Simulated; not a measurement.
Reactions of CH₂ClF₃GeO (`FC(F)(F)[O][GeH2][Cl]`).

Gas-phase electronic energies from the program, PBE0-D4/def2-TZVP geometries. CCSD(T)/CBS adds triple-zeta CCSD(T) − MP2 to the extrapolated MP2 energy (def2 sets, frozen cores). This one scheme is used for every species. DFT in def2-TZVPP. Elements past krypton have def2 core potentials. For Br, Ga, Ge, Nb, Sn outer-core shells are correlated without core-valence functions, which leaves a few kJ/mol of doubt a bond. Scalar relativity is left out up to krypton. One conformer a species, not always the lowest. Close contacts that the SMILES don't draw, and that count in the energies: Ga···Cl 2.52 Å in `B[CH](Cl)[GaH2]`.

```tsv
reaction	CCSD(T)/CBS(def2) (kJ/mol)
`FC(F)(F)[O][GeH2][Cl]` + `N[SiH](F)Cl` → `F[SiH](Cl)[NH][GeH2][Cl]` + `OC(F)(F)F`	?
`FC(F)(F)[O][GeH2][Cl]` + HBr → `[Cl][GeH2][Br]` + `OC(F)(F)F`	-44
`FC(F)(F)[O][GeH2][Cl]` + H₂S → `[SH][GeH2][Cl]` + `OC(F)(F)F`	?
`FC(F)(F)[O][GeH2][Cl]` + `B[CH2][GaH2]` → `FC(F)(F)[O][GeH3]` + `B[CH](Cl)[GaH2]`	125
`FC(F)(F)[O][GeH2][Cl]` + `[O]=[Nb]([OH])([F])[Cl]` → `[F][GeH2][O]C(F)(F)F` + `[O]=[Nb]([OH])([Cl])[Cl]`	14
`FC(F)(F)[O][GeH2][Cl]` + `O[SiH](S)Cl` → `O[SiH](Cl)[S][GeH2][Cl]` + `OC(F)(F)F`	-23
`FC(F)(F)[O][GeH2][Cl]` + `C[CH2][GeH3]` → `[Cl][GeH2][GeH3]` + `CCOC(F)(F)F`	54
`FC(F)(F)[O][GeH2][Cl]` + `Cl[SiH2][O][SnH3]` → `Cl[SiH2][O][GeH2][Cl]` + `FC(F)(F)[O][SnH3]`	-14
`FC(F)(F)[O][GeH2][Cl]` + `CN[SiH2]Cl` → `C[N]([SiH2]Cl)[GeH2][Cl]` + `OC(F)(F)F`	10
`FC(F)(F)[O][GeH2][Cl]` + `F[SiH2]Cl` → `F[SiH](Cl)[GeH2][Cl]` + `OC(F)(F)F`	?
```

**Question.** Fill in the missing values. (An estimate is asked.)

**Answer.** The calculation gave: `FC(F)(F)[O][GeH2][Cl]` + `N[SiH](F)Cl` → `F[SiH](Cl)[NH][GeH2][Cl]` + `OC(F)(F)F`: +10.8 kJ/mol; `FC(F)(F)[O][GeH2][Cl]` + H₂S → `[SH][GeH2][Cl]` + `OC(F)(F)F`: -13.3 kJ/mol; `FC(F)(F)[O][GeH2][Cl]` + `F[SiH2]Cl` → `F[SiH](Cl)[GeH2][Cl]` + `OC(F)(F)F`: +32.3 kJ/mol.

Largest T1 diagnostic: 0.022, for `[O]=[Nb]([OH])([F])[Cl]`.

Wall times of runs on species here (2 to 13 atoms): PBE0-D4/def2-TZVPP single point (26 runs), 0.25 to 13 s each on 2 to 4 threads, plus one NVIDIA H100 GPU for 5 of the runs; PBE0-D4/def2-TZVP vibrational analysis (19 runs), 2.9 s to 4.3 min each on 2 to 4 threads, plus one NVIDIA H100 GPU for 2 of the runs. They ran on various AMD EPYC, Arm Neoverse and Intel Xeon processors (where recorded). Some hosts and some GPUs were shared, so the times are rough. The program was a development build.
